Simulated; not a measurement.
Reaction (ligand exchange at a B–O bond): `[SiH3][SiH2]OBCl` + `[CH3][Al]([CH3])[OH]` → `[CH3][Al]([CH3])[O]BCl` + `O[SiH2][SiH3]`

Calculated with an electronic-structure code (gas phase, PBE0-D4/def2-TZVP geometries, no zero-point term in ΔE). CBS: MP2 limit from def2 TZ/QZ plus the TZ coupled-cluster correction, frozen cores. DFT in def2-TZVPP. B3LYP here is the variant with VWN-RPA as its local correlation; programs differ in this. Each species was taken in one conformer, which may not be the lowest. Close contacts that the SMILES don't draw, and that count in the energies: Cl···Al 2.55 Å in `[CH3][Al]([CH3])[O]BCl`.

```csv
level,ΔE (kcal/mol),difference from CCSD(T)/CBS
B3LYP-D4,-4.0,1.3
B2PLYP,-3.8,1.5
PBE0,-5.3,0.0
HF/def2-TZVPP,-1.6,3.7
SCS-MP2/def2-TZVPP,-4.5,0.8
CCSD/def2-TZVPP,-4.1,1.2
CCSD(T)/def2-TZVPP,-4.9,0.4
MP2/def2-QZVPP,-5.5,-0.2
MP2/CBS(def2),-5.6,-0.3
CCSD/CBS(def2),-4.5,0.8
CCSD(T)/CBS,-5.3,0
```

Largest T1 diagnostic among the species: 0.013.

In def2-TZVPP, CCSD(T) changes the Hartree–Fock value by −3.3 kcal/mol (the triples alone add −0.8 kcal/mol) and MP2 changes it by −3.6 kcal/mol. The D4 term adds −1.0 kcal/mol with B3LYP and −0.5 kcal/mol with PBE0; it sums over pairs of atoms, weighted by their polarisabilities, and B3LYP, whose exchange is more repulsive, gets the larger term.

CCSD(T)/CBS has its own doubt, a few kJ/mol and more with outer-core shells, so smaller differences from it don't rank the levels.

Wall-clock times of runs on species here (9 to 13 atoms): PBE0-D4/def2-TZVPP single point (4 runs), 2.1 to 6.5 s each on 2 to 4 threads, plus one NVIDIA H100 GPU for one of the runs; PBE0-D4/def2-TZVP vibrational analysis (2 runs), 80 s to 4.7 min each on 2 threads. They ran on AMD EPYC 7R13 or Intel Xeon 6975P-C (where recorded). Some hosts and some GPUs were shared with other jobs. The program was a development build.
